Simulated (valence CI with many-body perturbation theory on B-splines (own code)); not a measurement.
The numbers below are computed, except where a source is named.
**Basis-set convergence for Sg92+**

Method: relativistic CI+MBPT: four valence electrons over a frozen Dirac-Fock core [Ne], radial functions for each j: 9 s, 9 p, 8 d, 6 f, 3 g, 1 h, with the one-electron correlation potential Σ1, the two-electron term Σ2, the three-electron term Σ3, Breit, model QED; selected CI, second order for the rest, scaled by the run's own slope (own B-spline code, finite nucleus).

No measured spectrum was set against this ion. As an estimate, large intervals hold to a few tenths of a per cent, small ones and those within an open d or f shell to about a per cent.

The reference run has the lowest level (3s^2 3p1/2^2) J=0 and an ionisation energy of 16590.1 eV. Its largest variational space holds 20000 state functions.

Levels are named by their leading jj configuration (3d3/2^4 stands for four electrons in 3d with j = 3/2), which in mixed levels can hold well under half, so a name can repeat and another be missing.

Changed runs:
A. basis 6 s, 6 p, 5 d, 3 f, 1 g
B. basis 5 s, 5 p, 4 d, 2 f

Excitation energies of the reference run in eV, and shifts in cm⁻¹:

```tsv
Level	Reference	A	B
(3s^2 3p1/2 3p3/2) J=1	2183.8	-20	-337
(3s^2 3p1/2 3p3/2) J=2	2196.3	+129	+122
(3s 3p1/2^2 3p3/2) J=2	2494.9	-52	-441
(3s 3p1/2^2 3p3/2) J=1	2527.3	+34	-123
(3s^2 3p1/2 3d3/2) J=2	2531.5	+220	+271
(3s^2 3p1/2 3d3/2) J=1	2619.0	+441	+1303
(3s 3p1/2^2 3d3/2) J=1	2851.0	+77	-101
(3s 3p1/2^2 3d3/2) J=2	2863.9	+207	+368
(3s^2 3p1/2 3d5/2) J=2	2988.1	+276	+513
(3s^2 3p1/2 3d5/2) J=3	2992.5	+436	+1014
(3s 3p1/2^2 3d5/2) J=3	3300.4	+225	+258
(3s 3p1/2^2 3d5/2) J=2	3324.5	+402	+997
Ionisation energy (eV)	16590.1	-0.02	-0.13
```

Time and hardware: 3 timed runs behind this took 10 to 31 s of wall time each, on one thread of Arm Neoverse V1. The hosts were shared with other jobs.
